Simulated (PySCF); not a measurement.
PySCF input file for C4H4F2, SMILES C1C[C@@H](F)C=1F, PBE/def2-TZVP. The structure is a stationary point at PBE-D3(BJ)/def2-SVP. The structure was generated by enumeration; whether it is a known compound was not checked.

```python
import numpy as np
from pyscf import gto, scf, dft, lo
from pyscf.data import radii
from pyscf.prop.polarizability import rks as pol

mol = gto.M(
    atom='''
    F     1.89463066   -0.51538292   -0.28014737
    C     0.66201397   -0.02635148   -0.36400090
    C    -0.08703144    0.46934003   -1.37170578
    C    -1.27084213    0.72338572   -0.44448222
    C    -0.34076542    0.25121844    0.72579739
    F    -0.78896845   -0.82304970    1.46695840
    H     0.08874415    0.67165516   -2.43673669
    H    -2.13071282    0.03505143   -0.57403417
    H    -1.63722330    1.76948985   -0.37410554
    H    -0.05201798    1.06414066    1.42992629
    ''',
    basis='def2-TZVP',
    charge=0,
    spin=0,
    max_memory=1600,
    verbose=4,
)
mf = dft.RKS(mol, xc='pbe').density_fit(auxbasis='def2-universal-jkfit')
mf.grids.level = 3
mf.conv_tol = 1e-10
mf.max_cycle = 100
mf.kernel()
mf.analyze()

# [left out here: the lines that compute and print the populations, bond orders and multipoles]
```

It prints:

```
PySCF version 2.14.0

[INPUT] verbose = 4
[INPUT] num. atoms = 10
[INPUT] num. electrons = 46
[INPUT] charge = 0
[INPUT] spin (= nelec alpha-beta = 2S) = 0
[INPUT] symmetry False subgroup None
[INPUT] Mole.unit = angstrom
[INPUT] Symbol           X                Y                Z      unit          X                Y                Z       unit  Magmom
[INPUT]  1 F      1.894630660000  -0.515382920000  -0.280147370000 AA    3.580333054604  -0.973932568079  -0.529401803817 Bohr   0.0
[INPUT]  2 C      0.662013970000  -0.026351480000  -0.364000900000 AA    1.251025093936  -0.049797080177  -0.687862010095 Bohr   0.0
[INPUT]  3 C     -0.087031440000   0.469340030000  -1.371705780000 AA   -0.164465585827   0.886924115995  -2.592148247683 Bohr   0.0
[INPUT]  4 C     -1.270842130000   0.723385720000  -0.444482220000 AA   -2.401543573259   1.367000893221  -0.839949663039 Bohr   0.0
[INPUT]  5 C     -0.340765420000   0.251218440000   0.725797390000 AA   -0.643953316522   0.474734049040   1.371558289024 Bohr   0.0
[INPUT]  6 F     -0.788968450000  -0.823049700000   1.466958400000 AA   -1.490934291423  -1.555338519905   2.772149612130 Bohr   0.0
[INPUT]  7 H      0.088744150000   0.671655160000  -2.436736690000 AA    0.167702138657   1.269244302551  -4.604764981779 Bohr   0.0
[INPUT]  8 H     -2.130712820000   0.035051430000  -0.574034170000 AA   -4.026463679900   0.066237602974  -1.084767367442 Bohr   0.0
[INPUT]  9 H     -1.637223300000   1.769489850000  -0.374105540000 AA   -3.093903641757   3.343851196698  -0.706957012283 Bohr   0.0
[INPUT] 10 H     -0.052017980000   1.064140660000   1.429926290000 AA   -0.098299735753   2.010934405414   2.702169066415 Bohr   0.0

nuclear repulsion = 228.453361551771
number of shells = 82
number of NR pGTOs = 308
number of NR cGTOs = 210
basis = def2-TZVP
ecp = {}


[settings echo left out]
init E= -354.846935788205
  HOMO = -0.283490107432812  LUMO = -0.0820173815143441  gap/eV = 5.48235
[...]
MO #169 energy= 4.22840122480818   occ= 0
MO #170 energy= 4.26444283459102   occ= 0
MO #171 energy= 4.31560481220217   occ= 0
MO #172 energy= 4.37805722098574   occ= 0
MO #173 energy= 4.42680006434855   occ= 0
MO #174 energy= 4.5911369450901    occ= 0
MO #175 energy= 4.6317594211995    occ= 0
MO #176 energy= 4.7632731341466    occ= 0
MO #177 energy= 4.95363835991409   occ= 0
MO #178 energy= 5.03979710752352   occ= 0
MO #179 energy= 5.17086553299382   occ= 0
MO #180 energy= 5.28865038583422   occ= 0
MO #181 energy= 6.71054035415436   occ= 0
MO #182 energy= 6.71097799656754   occ= 0
MO #183 energy= 6.74318186025501   occ= 0
MO #184 energy= 6.74453859690426   occ= 0
MO #185 energy= 6.82881945703841   occ= 0
MO #186 energy= 6.8349481938022    occ= 0
MO #187 energy= 6.84613291972947   occ= 0
MO #188 energy= 6.8609568343522    occ= 0
MO #189 energy= 7.09184466107097   occ= 0
MO #190 energy= 7.1062458346247    occ= 0
MO #191 energy= 7.14158478641702   occ= 0
MO #192 energy= 7.22669702216222   occ= 0
MO #193 energy= 7.33539718172241   occ= 0
MO #194 energy= 7.43597864039564   occ= 0
MO #195 energy= 8.15800337821938   occ= 0
MO #196 energy= 8.20500929491602   occ= 0
MO #197 energy= 8.22757330631216   occ= 0
MO #198 energy= 8.2545220047153    occ= 0
MO #199 energy= 8.58948406041686   occ= 0
MO #200 energy= 8.63539922232819   occ= 0
MO #201 energy= 8.66743531302998   occ= 0
MO #202 energy= 8.69452515751532   occ= 0
MO #203 energy= 8.81309094538023   occ= 0
MO #204 energy= 8.84362046857058   occ= 0
MO #205 energy= 21.8369490958163   occ= 0
MO #206 energy= 22.1017242964182   occ= 0
MO #207 energy= 22.199911394052    occ= 0
MO #208 energy= 22.6829411652958   occ= 0
MO #209 energy= 56.7400759186698   occ= 0
MO #210 energy= 56.8054478549496   occ= 0
 ** Mulliken pop on meta-lowdin orthogonal AOs  **
 ** Mulliken pop  **
pop of  0 F 1s            1.99995
pop of  0 F 2s            1.82215
pop of  0 F 3s            0.00451
pop of  0 F 4s            0.00068
pop of  0 F 5s            0.00002
pop of  0 F 2px           1.58883
pop of  0 F 2py           1.84548
pop of  0 F 2pz           1.94093
pop of  0 F 3px           0.00163
pop of  0 F 3py           0.00182
pop of  0 F 3pz           0.00359
pop of  0 F 4px           0.00018
pop of  0 F 4py           0.00013
pop of  0 F 4pz           0.00008
pop of  0 F 3dxy          0.00229
pop of  0 F 3dyz          0.00020
pop of  0 F 3dz^2         0.00109
pop of  0 F 3dxz          0.00111
pop of  0 F 3dx2-y2       0.00240
pop of  0 F 4dxy          0.00024
pop of  0 F 4dyz          0.00002
pop of  0 F 4dz^2         0.00013
pop of  0 F 4dxz          0.00009
pop of  0 F 4dx2-y2       0.00026
pop of  0 F 4f-3          0.00013
pop of  0 F 4f-2          0.00002
pop of  0 F 4f-1          0.00002
pop of  0 F 4f+0          0.00003
pop of  0 F 4f+1          0.00008
pop of  0 F 4f+2          0.00002
pop of  0 F 4f+3          0.00008
pop of  1 C 1s            1.99986
pop of  1 C 2s            0.94888
pop of  1 C 3s            0.00700
pop of  1 C 4s            0.00066
pop of  1 C 5s            0.00014
pop of  1 C 2px           0.74838
pop of  1 C 2py           0.98154
pop of  1 C 2pz           1.03611
pop of  1 C 3px           0.00933
pop of  1 C 3py           0.00364
pop of  1 C 3pz           0.00785
pop of  1 C 4px           0.00046
pop of  1 C 4py           0.00024
pop of  1 C 4pz           0.00054
pop of  1 C 3dxy          0.00330
pop of  1 C 3dyz          0.00111
pop of  1 C 3dz^2         0.00082
pop of  1 C 3dxz          0.00300
pop of  1 C 3dx2-y2       0.00336
pop of  1 C 4dxy          0.00039
pop of  1 C 4dyz          0.00022
pop of  1 C 4dz^2         0.00061
pop of  1 C 4dxz          0.00029
pop of  1 C 4dx2-y2       0.00035
pop of  1 C 4f-3          0.00105
pop of  1 C 4f-2          0.00042
pop of  1 C 4f-1          0.00020
pop of  1 C 4f+0          0.00013
pop of  1 C 4f+1          0.00051
pop of  1 C 4f+2          0.00035
pop of  1 C 4f+3          0.00075
pop of  2 C 1s            1.99985
pop of  2 C 2s            1.02464
pop of  2 C 3s            0.00353
pop of  2 C 4s            0.00061
pop of  2 C 5s            0.00008
pop of  2 C 2px           1.01848
pop of  2 C 2py           1.02657
pop of  2 C 2pz           1.07228
pop of  2 C 3px           0.00482
pop of  2 C 3py           0.00414
pop of  2 C 3pz           0.00354
pop of  2 C 4px           0.00070
pop of  2 C 4py           0.00044
pop of  2 C 4pz           0.00094
pop of  2 C 3dxy          0.00072
pop of  2 C 3dyz          0.00127
pop of  2 C 3dz^2         0.00175
pop of  2 C 3dxz          0.00168
pop of  2 C 3dx2-y2       0.00075
pop of  2 C 4dxy          0.00024
pop of  2 C 4dyz          0.00007
pop of  2 C 4dz^2         0.00036
pop of  2 C 4dxz          0.00012
pop of  2 C 4dx2-y2       0.00025
pop of  2 C 4f-3          0.00012
pop of  2 C 4f-2          0.00033
pop of  2 C 4f-1          0.00060
pop of  2 C 4f+0          0.00098
pop of  2 C 4f+1          0.00029
pop of  2 C 4f+2          0.00029
pop of  2 C 4f+3          0.00009
pop of  3 C 1s            1.99985
pop of  3 C 2s            1.02989
pop of  3 C 3s            0.00252
pop of  3 C 4s            0.00104
pop of  3 C 5s            0.00006
pop of  3 C 2px           1.02292
pop of  3 C 2py           1.12252
pop of  3 C 2pz           1.00996
pop of  3 C 3px           0.00363
pop of  3 C 3py           0.00279
pop of  3 C 3pz           0.00232
pop of  3 C 4px           0.00028
pop of  3 C 4py           0.00050
pop of  3 C 4pz           0.00037
pop of  3 C 3dxy          0.00148
pop of  3 C 3dyz          0.00059
pop of  3 C 3dz^2         0.00075
pop of  3 C 3dxz          0.00106
pop of  3 C 3dx2-y2       0.00183
pop of  3 C 4dxy          0.00025
pop of  3 C 4dyz          0.00018
pop of  3 C 4dz^2         0.00037
pop of  3 C 4dxz          0.00015
pop of  3 C 4dx2-y2       0.00024
pop of  3 C 4f-3          0.00062
pop of  3 C 4f-2          0.00009
pop of  3 C 4f-1          0.00022
pop of  3 C 4f+0          0.00006
pop of  3 C 4f+1          0.00055
pop of  3 C 4f+2          0.00007
pop of  3 C 4f+3          0.00047
pop of  4 C 1s            1.99986
pop of  4 C 2s            0.99236
pop of  4 C 3s            0.00514
pop of  4 C 4s            0.00066
pop of  4 C 5s            0.00008
pop of  4 C 2px           0.99478
pop of  4 C 2py           0.86124
pop of  4 C 2pz           0.94017
pop of  4 C 3px           0.00520
pop of  4 C 3py           0.00695
pop of  4 C 3pz           0.00756
pop of  4 C 4px           0.00049
pop of  4 C 4py           0.00049
pop of  4 C 4pz           0.00035
pop of  4 C 3dxy          0.00271
pop of  4 C 3dyz          0.00254
pop of  4 C 3dz^2         0.00318
pop of  4 C 3dxz          0.00226
pop of  4 C 3dx2-y2       0.00233
pop of  4 C 4dxy          0.00022
pop of  4 C 4dyz          0.00047
pop of  4 C 4dz^2         0.00024
pop of  4 C 4dxz          0.00017
pop of  4 C 4dx2-y2       0.00022
pop of  4 C 4f-3          0.00009
pop of  4 C 4f-2          0.00063
pop of  4 C 4f-1          0.00036
pop of  4 C 4f+0          0.00013
pop of  4 C 4f+1          0.00016
pop of  4 C 4f+2          0.00078
pop of  4 C 4f+3          0.00015
pop of  5 F 1s            1.99995
pop of  5 F 2s            1.84897
pop of  5 F 3s            0.00441
pop of  5 F 4s            0.00055
pop of  5 F 5s            0.00002
pop of  5 F 2px           1.89966
pop of  5 F 2py           1.69159
pop of  5 F 2pz           1.83340
pop of  5 F 3px           0.00264
pop of  5 F 3py           0.00218
pop of  5 F 3pz           0.00275
pop of  5 F 4px           0.00010
pop of  5 F 4py           0.00011
pop of  5 F 4pz           0.00008
pop of  5 F 3dxy          0.00120
pop of  5 F 3dyz          0.00213
pop of  5 F 3dz^2         0.00070
pop of  5 F 3dxz          0.00065
pop of  5 F 3dx2-y2       0.00117
pop of  5 F 4dxy          0.00012
pop of  5 F 4dyz          0.00024
pop of  5 F 4dz^2         0.00008
pop of  5 F 4dxz          0.00006
pop of  5 F 4dx2-y2       0.00012
pop of  5 F 4f-3          0.00003
pop of  5 F 4f-2          0.00006
pop of  5 F 4f-1          0.00005
pop of  5 F 4f+0          0.00003
pop of  5 F 4f+1          0.00001
pop of  5 F 4f+2          0.00006
pop of  5 F 4f+3          0.00004
pop of  6 H 1s            0.85878
pop of  6 H 2s            0.00517
pop of  6 H 3s            0.00290
pop of  6 H 2px           0.00010
pop of  6 H 2py           0.00018
pop of  6 H 2pz           0.00075
pop of  7 H 1s            0.86753
pop of  7 H 2s            0.00460
pop of  7 H 3s            0.00262
pop of  7 H 2px           0.00039
pop of  7 H 2py           0.00032
pop of  7 H 2pz           0.00013
pop of  8 H 1s            0.88047
pop of  8 H 2s            0.00398
pop of  8 H 3s            0.00244
pop of  8 H 2px           0.00014
pop of  8 H 2py           0.00057
pop of  8 H 2pz           0.00012
pop of  9 H 1s            0.87648
pop of  9 H 2s            0.00509
pop of  9 H 3s            0.00285
pop of  9 H 2px           0.00026
pop of  9 H 2py           0.00051
pop of  9 H 2pz           0.00065
 [note: PySCF takes these on meta-Lowdin orbitals]
 ** Mulliken atomic charges  **
charge of    0F =     -0.21818
charge of    1C =      0.23853
charge of    2C =     -0.17052
charge of    3C =     -0.20767
charge of    4C =      0.16802
charge of    5F =     -0.29315
charge of    6H =      0.13211
charge of    7H =      0.12441
charge of    8H =      0.11229
charge of    9H =      0.11416
Dipole moment(X, Y, Z, Debye): -0.67823,  1.73844, -1.04896
Mulliken charges [-0.145   0.1517 -0.2004 -0.1212  0.0995 -0.1936  0.1268  0.1058  0.0993
  0.0771] spin [0. 0. 0. 0. 0. 0. 0. 0. 0. 0.]
lowdin charges [ 0.2248 -0.2935 -0.1142 -0.1978 -0.289   0.1277  0.1319  0.1399  0.1311
  0.1391] spin [0. 0. 0. 0. 0. 0. 0. 0. 0. 0.]
meta_lowdin charges [-0.2182  0.2385 -0.1705 -0.2077  0.168  -0.2932  0.1321  0.1244  0.1123
  0.1142] spin [0. 0. 0. 0. 0. 0. 0. 0. 0. 0.]
IAO charges [-0.2249  0.2506 -0.2009 -0.2662  0.149  -0.3038  0.1605  0.1531  0.1403
  0.1423] spin [0. 0. 0. 0. 0. 0. 0. 0. 0. 0.]
bond order F1-C2: Mayer 1.128, Wiberg (Lowdin) 1.814
bond order F1-C3: Mayer 0.023, Wiberg (Lowdin) 0.154
bond order C2-C3: Mayer 1.726, Wiberg (Lowdin) 1.878
bond order C2-C4: Mayer 0.034, Wiberg (Lowdin) 0.418
bond order C3-C4: Mayer 1.030, Wiberg (Lowdin) 1.180
bond order C2-C5: Mayer 1.048, Wiberg (Lowdin) 1.144
bond order C3-C5: Mayer 0.012, Wiberg (Lowdin) 0.394
bond order C4-C5: Mayer 1.026, Wiberg (Lowdin) 1.095
bond order C5-F6: Mayer 1.068, Wiberg (Lowdin) 1.678
bond order C3-H7: Mayer 0.943, Wiberg (Lowdin) 0.873
bond order C4-H8: Mayer 0.904, Wiberg (Lowdin) 0.857
bond order C4-H9: Mayer 0.922, Wiberg (Lowdin) 0.868
bond order C5-H10: Mayer 0.930, Wiberg (Lowdin) 0.837
dipole / D [-0.6782  1.7384 -1.049 ] traceless quadrupole (Buckingham) / D A [[-1.7159 -0.8415  2.0931]
 [-0.8415  0.0923  1.7495]
 [ 2.0931  1.7495  1.6237]]
ESP charges [-0.1333  0.1679 -0.2166 -0.2291  0.144  -0.2044  0.1637  0.1286  0.1005
  0.0787]
Isotropic polarizability 47.1636630219
Polarizability anisotropy 10.6588614875
```

The run converged.

Cost: around 80 core-seconds (rough).
